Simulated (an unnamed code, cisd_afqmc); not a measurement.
Species: H₄SiO, charge 0, singlet. H4SiO (hydroxysilane, SMILES O[SiH3]).
B3LYP-D3(BJ)/def2-TZVP minimum from the unnamed code:
```
Si
O 1 1.6528
H 2 0.9599 1 118.60
H 1 1.4758 2 105.81 3 180.00
H 1 1.4841 4 109.91 2 -120.66
H 1 1.4841 4 109.91 5 -118.68
```
Charge 0, spin multiplicity 1.

Atomisation energy term by term, kcal/mol (programs: unnamed code, cisd_afqmc). UHF or UKS for unpaired electrons; spin-orbit terms are left out. Correlated methods leave the cores frozen. Rows without X2C or -DK are non-relativistic. AFQMC/CISD: phaseless, guided by CISD from CCSD amplitudes; bars are statistical, one sigma. Outlying blocks are dropped, and bars are widened where a walk drifts. Over all cases where full CI ran beside it in this data, AFQMC minus full CI had a median of +0.1 mEh and passed +0.4 mEh in a tenth of the cases. CBS(X,Y): correlation extrapolated as X^-3, Hartree-Fock from the larger set (Q,5: extrapolated as (X+1)exp(-9√X)). A bracket is a step between two methods taken in the basis named. 'core' is core correlation in cc-pwCVTZ (1s frozen past Ne), 'X2C' scalar relativity in cc-pVTZ-DK, both at CCSD(T). For partners of very few electrons the exact lower level stands in for a higher one.

```json
[
 {"term": "Hartree-Fock", "basis": "CBS(cc-pV(Q+d)Z,cc-pV(5+d)Z)", "kcal/mol": "343.28"},
 {"term": "CCSD correlation", "basis": "CBS(cc-pV(Q+d)Z,cc-pV(5+d)Z)", "kcal/mol": "115.31"},
 {"term": "(T)", "basis": "CBS(cc-pV(Q+d)Z,cc-pV(5+d)Z)", "kcal/mol": "4.94"},
 {"term": "CCSDT(Q) - CCSD(T)", "basis": "cc-pV(T+d)Z", "kcal/mol": "-0.07"},
 {"term": "core correlation", "basis": "cc-pwCVTZ", "kcal/mol": "0.13"},
 {"term": "scalar relativity", "basis": "X2C, cc-pVTZ-DK", "kcal/mol": "-1.02"},
 {"term": "minus zero-point energy", "basis": "B3LYP-D3(BJ)/def2-TZVP, harmonic", "kcal/mol": "-24.10"},
 {"term": "sum: D0", "basis": "", "kcal/mol": "438.5"}
]
```

The step beyond CCSD(T) by other levels: AFQMC/CISD in cc-pV(D+d)Z 0.50 ± 0.27; CCSDT(Q) in cc-pV(D+d)Z 0.37 kcal/mol.
